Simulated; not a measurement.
A set of 12 reactions (ligand exchange), with CCSD(T)/CBS values in kJ/mol:

```tsv
reaction	ΔE
`C[SiH2]BS` + HBr → `C[SiH2]BBr` + H₂S	12.1
`[AlH2][SiH2]Cl` + `N[SiH2]F` → `F[SiH2][NH][AlH2]` + `[SiH3]Cl`	-108.2
`C=C[SiH2]N[SiH](Cl)Cl` + HBr → `C=C[SiH2]Br` + `N[SiH](Cl)Cl`	-36.2
`N[CH]([SiH3])[SbH2]` + `C=NCO` → `C=NC[O][SbH2]` + `NC[SiH3]`	-23.9
`C#CBN=C` + H₂Se → `C=NB[SeH]` + `C#C`	-15.7
`[CH3][Al]([SH])[Br]` + HCl → `[CH3][Al]([Cl])[Br]` + H₂S	-47.7
`[CH3][Al]([SH])[Br]` + CH₃OH → `C[O][Al]([SH])[Br]` + CH₄	-132.4
`C#CBN=C` + HI → `C=NBI` + `C#C`	-23.4
`N[Si]F` + HCl → `N[Si]Cl` + H–F	33.1
`OB(S)[SiH2]Cl` + `N[SiH3]` → `[SiH3]N[SiH2]Cl` + `OBS`	-95.6
`NBN` + `N=CO` → `NB/N=C/O` + NH₃	21.1
`FC/C=C/[SiH3]` + `O=C[SiH](O)Cl` → `O=C[SiH](Cl)O[SiH3]` + `C=CCF`	-101.4
```

Computed with an electronic-structure code on PBE0-D4/def2-TZVP structures; ΔE is electronic, products minus reactants. CCSD(T)/CBS adds triple-zeta CCSD(T) − MP2 to the extrapolated MP2 energy (def2 sets, frozen cores). Small cases extrapolate CCSD(T) itself. Double bonds are as drawn, so ΔE can hold a change between cis and trans. Functionals use def2-TZVPP. B3LYP here is the variant with VWN-RPA as its local correlation; programs differ in this. def2 core potentials past Kr. For Br, I, Sb, Se outer-core shells are correlated without core-valence functions, which leaves a few kJ/mol of doubt a bond. Scalar relativity is left out up to krypton. One conformer a species, not always the lowest.

Problem. Give the mean, mean absolute and largest difference (level minus CCSD(T)/CBS, kJ/mol) for: r2SCAN-D4, PBE0-D4, ωB97M-V, B2PLYP, PBE, r2SCAN, B3LYP, HF/def2-TZVPP, CCSD/def2-TZVPP, CCSD(T)/def2-TZVPP, SCS-MP2/def2-QZVPP, HF/CBS(def2), MP2/CBS(def2), CCSD/CBS(def2). (An estimate is asked.)

Solution. Computed: 
| level | mean | mean absolute | largest |
| --- | --- | --- | --- |
| r2SCAN-D4 | 1.9 | 3.8 | 7.1 |
| PBE0-D4 | 4.8 | 6.1 | 15.8 |
| ωB97M-V | 1.2 | 2.7 | 5.5 |
| B2PLYP | -0.3 | 4.0 | -7.1 |
| PBE | 6.8 | 9.5 | 20.7 |
| r2SCAN | 1.8 | 4.2 | 7.1 |
| B3LYP | 1.2 | 6.1 | -11.3 |
| HF/def2-TZVPP | -6.0 | 10.7 | -18.8 |
| CCSD/def2-TZVPP | 0.6 | 2.6 | 7.1 |
| CCSD(T)/def2-TZVPP | 1.3 | 2.2 | 5.5 |
| SCS-MP2/def2-QZVPP | -2.7 | 3.4 | -10.0 |
| HF/CBS(def2) | -6.5 | 11.8 | -21.0 |
| MP2/CBS(def2) | -2.9 | 3.5 | -8.6 |
| CCSD/CBS(def2) | -0.6 | 1.9 | 3.6 |

The largest T1 diagnostic in the set is 0.016, for `C#CBN=C` (customary mark 0.02).

CCSD(T)/CBS is a level of theory with its own doubt, and the functionals carry their triple-zeta basis error, so these figures describe this set and don't rank the functionals.

Wall-clock times of runs on species here (2 to 14 atoms): PBE0-D4/def2-TZVPP single point (42 runs), 0.15 to 6.5 s each on 2 to 4 threads, plus one NVIDIA H100 GPU for one of the runs; wB97M-V/def2-TZVPP single point (42 runs), 0.55 to 23 s each on 2 to 4 threads, plus one NVIDIA H100 GPU for one of the runs; PBE0-D4/def2-TZVP relaxation (42 runs), 0.6 to 69 s each on 2 to 4 threads, plus one NVIDIA H100 GPU for one of the runs; PBE0-D4/def2-TZVP vibrational analysis (37 runs), 1.2 s to 3.9 min each on 2 to 4 threads. They ran on various AMD EPYC, Arm Neoverse and Intel Xeon processors (where recorded). Some hosts and some GPUs were shared with other jobs. The program was a development build.
